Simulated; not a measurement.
The polonium ion Po+, 83 electrons, occupied as [Xe] 4f13 5d10 6s2 6p4 (not the ground configuration). Calculated with a radial shooting solver on a logarithmic mesh with Libxc functionals: scalar-relativistic Kohn-Sham, PBE, spin-polarised, spherical densities, finite nucleus; open shells are filled with parallel spins first (spin-orbit coupling, left out, can overturn this in heavy ions); Fermi nuclear charge, rms radius 5.5628 fm.

Local quantities along the radius. ELF = 1/(1 + alpha^2) is the electron localisation function; alpha = (tau - tau_W)/tau_unif compares the Pauli kinetic energy density with that of the uniform gas (summed over spins). tau is taken from the large components.

| r (bohr) | ELF | alpha |
|---|---|---|
| 0.0011 | 0.999 | 0.02290 |
| 0.001479 | 0.999 | 0.02578 |
| 0.002004 | 0.999 | 0.03041 |
| 0.002716 | 0.999 | 0.03795 |
| 0.003681 | 0.997 | 0.05093 |
| 0.004949 | 0.995 | 0.07410 |
| 0.006707 | 0.985 | 0.1220 |
| 0.00909 | 0.950 | 0.2299 |
| 0.01232 | 0.807 | 0.4887 |
| 0.0167 | 0.491 | 1.019 |
| 0.02245 | 0.334 | 1.413 |
| 0.03042 | 0.492 | 1.016 |
| 0.04123 | 0.719 | 0.6259 |
| 0.05588 | 0.685 | 0.6782 |
| 0.07513 | 0.400 | 1.224 |
| 0.1018 | 0.446 | 1.115 |
| 0.138 | 0.707 | 0.6442 |
| 0.187 | 0.501 | 0.9982 |
| 0.2535 | 0.331 | 1.420 |
| 0.3408 | 0.694 | 0.6642 |
| 0.4618 | 0.592 | 0.8307 |
| 0.6259 | 0.308 | 1.498 |
| 0.8483 | 0.630 | 0.7668 |
| 1.14 | 0.581 | 0.8500 |
| 1.546 | 0.364 | 1.322 |
| 2.095 | 0.560 | 0.8864 |
| 2.839 | 0.686 | 0.6770 |
| 3.848 | 0.411 | 1.198 |
| 5.173 | 0.063 | 3.862 |
| 7.011 | 0.001 | 26.14 |

On this mesh the ELF has minima near r = 0.022, 0.087, 0.22, 0.63, 1.5 bohr, which separate the shells, and maxima near 0.048 (0.74), 0.14 (0.71), 0.40 (0.71), 0.99 (0.67), 2.8 (0.69).

The run behind this took 0.38 s of wall time on one thread (processor not recorded).
